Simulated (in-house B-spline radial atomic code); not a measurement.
## Hs VIII (Hs7+): [Xe] 4f13 5d10 5f14 6s2 6p6 6d1 10g1 (an excited or competing configuration)

Level of theory: Dirac-Hartree-Fock, average of configuration, Fermi nucleus of rms radius 5.96664 fm; calculated with a radial B-spline atomic code at the basis-set limit.

Effective charges: Z_r = [3n² - l(l+1)]/(2<r>) from the radius, Z_e = n√(-2ε) from the energy, and Slater's rules. Values are occupation-weighted means over j. An effective charge above Z reflects the relativistic contraction of the inner shells.

| shell | electrons | ε (eV) | <r> (bohr) | Z_r | Z_e | Slater |
| --- | --- | --- | --- | --- | --- | --- |
| 1s | 2 | -174630 | 0.01052 | 142.61 | 113.29 | 107.70 |
| 2s | 2 | -35198 | 0.04318 | 138.95 | 101.73 | 103.85 |
| 2p | 6 | -28264 | 0.04236 | 118.05 | 91.16 | 103.85 |
| 3s | 2 | -9542.1 | 0.1138 | 118.63 | 79.45 | 96.75 |
| 3p | 6 | -7630.2 | 0.1207 | 103.59 | 71.04 | 96.75 |
| 3d | 10 | -5944 | 0.1133 | 92.64 | 62.70 | 86.85 |
| 4s | 2 | -2815.8 | 0.2441 | 98.32 | 57.54 | 80.25 |
| 4p | 6 | -2175.7 | 0.267 | 86.15 | 50.58 | 80.25 |
| 4d | 10 | -1547.7 | 0.279 | 75.26 | 42.66 | 68.85 |
| 4f | 13 | -1016.7 | 0.2678 | 67.22 | 34.58 | 57.80 |
| 5s | 2 | -806.26 | 0.4882 | 76.82 | 38.49 | 51.20 |
| 5p | 6 | -589.39 | 0.5514 | 66.20 | 32.91 | 51.20 |
| 5d | 10 | -363.94 | 0.6317 | 54.61 | 25.86 | 37.85 |
| 6s | 2 | -228.49 | 1.007 | 53.61 | 24.59 | 19.35 |
| 5f | 14 | -168.6 | 0.7623 | 41.32 | 17.60 | 26.45 |
| 6p | 6 | -163.9 | 1.194 | 44.39 | 20.82 | 19.35 |
| 6d | 1 | -104.37 | 1.532 | 33.29 | 16.62 | 9.00 |
| 10g | 1 | -9.186 | 16.32 | 8.58 | 8.22 | - |

The least bound orbital is 10g7/2 at -9.183 eV, and it is also the most diffuse (<r> = 16.32 bohr). The part-filled 4f shell lies below the filled 6p shell in orbital energy.

Spin-orbit splittings of the orbital energies (j = l + 1/2 above j = l - 1/2 when positive): 2p 8838 eV, 3p 2135 eV, 3d 379.2 eV, 4p 608.8 eV, 4d 102.9 eV, 4f 29.54 eV, 5p 169.3 eV, 5d 25.35 eV, 5f 5.05 eV, 6p 37.67 eV, 6d 3.335 eV, 10g -0.005586 eV.

For the 1s electron the small component carries 18.8 % of the norm, the zero-frequency Breit interaction raises the level by 915.1 eV, self-energy by 702.7 eV, and vacuum polarisation lowers it by 229.6 eV.

Time and hardware: the calculation behind this took 1.7 s of wall time on one thread (processor not recorded).
